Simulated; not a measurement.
Seven cases of atomisation energy with Al to Br (electronic energies, kcal/mol); geometries: B3LYP-D3(BJ)/def2-TZVP. The cases were drawn at random from those of this class that have a high level and all functionals, leaving out states under which another spin lies or may lie. Left out are anions, K, Ca, elements past Kr, ionisation of Li, Na and Mg, pi-pi* triplets of linear molecules and other triplets made from a closed-shell parent. Runs that doubt their state, and full CI more than 15 mEh from coupled cluster, are set aside; a case stays where another high level and all functionals remain. AFQMC serves as high level only in triple zeta or larger, with a steady walk, a bar under 0.8 kcal/mol and agreement with other high levels or trials where they ran; where none ran, an unstable determinant or (outside 3d species) a high T1 diagnostic also bars it, so strongly correlated cases are thinned. No case was kept or dropped by the size of a functional's miss. High levels with a bar over 0.5 kcal/mol are left out too, and the seventh case lies inside the range of the six. Affinities count positive where energy is released, gaps as the second state minus the first. B3LYP is by the program in def2-TZVPD. High levels: P = CCSD(T)/CBS(cc-pV(T+d)Z,cc-pV(Q+d)Z) + [CCSDT(Q) - CCSD(T)]/cc-pV(D+d)Z + core + X2C; Q = CCSD(T)/CBS(cc-pVQZ,cc-pV5Z) + [CCSDT(Q) - CCSD(T)]/cc-pVDZ; R = CCSD(T)/CBS(cc-pVTZ,cc-pVQZ) + [CCSDT(Q) - CCSD(T)]/cc-pVDZ. Open shells are spin-unrestricted; no spin-orbit coupling. Correlated methods leave the cores frozen (noble-gas shells, and filled d and f shells in the p block). Rows without X2C or -DK are non-relativistic. CBS(X,Y): correlation extrapolated as X^-3, Hartree-Fock from the larger set (Q,5: extrapolated as (X+1)exp(-9√X)). A bracket is a step between two methods taken in the basis named. Functionals run without relativity, which enters their misses. 'core' is core correlation in cc-pwCVTZ (1s frozen past Ne), 'X2C' scalar relativity in cc-pVTZ-DK, both at CCSD(T). Where a partner has so few electrons that a lower coupled-cluster level is exact, that level stands in. Spin-orbit terms, left out, reach several kcal/mol for Br and I, and more for heavier atoms. The UHF reference of C2H5Si ([H]/[C]=C/[SiH3], doublet) is spin-contaminated (<S^2> up to 0.17 over the pure value in the sets run).

```csv
case,B3LYP,level,high level
BNH2Br2 (SMILES NB(Br)Br),490.0,Q,494.2
"CH5SSi (SMILES CS[SiH2], doublet)",598.4,P,605.3
"BAs2H4 (SMILES [AsH2][B][AsH2], doublet)",405.5,R,397.6
"H5Si2O (SMILES O[SiH][SiH3], doublet)",571.0,P,578.6
"C2H5Si (SMILES C(/[SiH3])=[C]\[H], doublet)",655.2,P,658.6
AlNH5F (SMILES N.[F][AlH2]),609.7,P,617.5
"GeN2H5 (SMILES [NH][GeH2][NH2], doublet)",549.7,R,withheld
```

Problem. Fit a straight line from B3LYP to the high level over the first six rows by least squares, predict the seventh, and compare with the calculation.

Solution. Means: B3LYP 554.97, high level 558.63. Sxx = 41746.9, Sxy = 43844.1, slope 1.0502, intercept -24.19 kcal/mol; residual standard deviation 4.2 kcal/mol. Seventh row: 1.0502·(549.7) -24.19 = 553.1 kcal/mol. The calculation gave 550.6 kcal/mol: the line differs from it by +2.5, B3LYP itself by -0.9.
